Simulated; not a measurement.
Total energies of SnMeEt3 (C7H18Sn) from the program at ωB97M-V/def2-TZVP, gas phase (1 Eh = 27.2114 eV = 2625.5 kJ/mol). The reference geometry is relaxed at r2SCAN-D4/def2-SVP.

```
                 state   geometry  energy (Eh)
      charge 0 singlet  reference   -491.74586
      charge 1 doublet  reference   -491.41774
free Sn atom (triplet)          –   -214.20630
 free C atom (triplet)          –    -37.84639
 free H atom (doublet)          –     -0.49411
```

In the def2 sets Sn takes a core potential; there is no spin–orbit coupling.

(1) Work out the vertical ionisation energy to the doublet.

(2) What is the binding energy per atom against free atoms?

(1) E(charge 1 doublet) − E(charge 0 singlet) = -491.41774 − (-491.74586) = 0.32812 Eh = 8.93 eV. For comparison, −ε of the highest occupied level is 9.20 eV at this level, 0.27 eV more.

(2) Atoms: 1 × (-214.20630) + 7 × (-37.84639) + 18 × (-0.49411) = -488.02501 Eh. Binding: -488.02501 − (-491.74586) = 3.72085 Eh = 101.25 eV, or 3.89 eV for each of 26 atoms (no zero-point energy, no counterpoise term).

Timing: of two timed runs behind this (wB97M-V/def2-TZVP single point; inputs of 26 atoms), the shorter took 28 s of wall time and the longer 5.2 min, on 6 threads of AMD EPYC 7R43. The hosts were shared, so the times are rough. The program was a development build.
